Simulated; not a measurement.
The numbers below are computed, except where a source is named.
The dubnium ion Db1.25+, configuration [Rn] 5f14 7s2 6d(up 1, down 0.75) (fractional occupations, a model configuration). Code: a radial shooting solver on a logarithmic mesh with Libxc functionals. Model: scalar-relativistic Kohn-Sham, BLYP, spin-polarised, spherical densities, point nucleus.

X-ray form factor f0, the Fourier transform of the density (f0(0) = 103.75):

sin(theta)/lambda (1/angstrom),f0 (electrons)
0.05,102.513
0.1,99.236
0.15,94.823
0.2,90.009
0.25,85.164
0.3,80.443
0.4,71.677
0.5,64.109
0.6,57.798
0.8,48.204
1,41.334
1.25,34.990
1.5,29.999
2,22.152

Time and hardware: the run behind this took 0.4 s of wall time on one thread (processor not recorded).
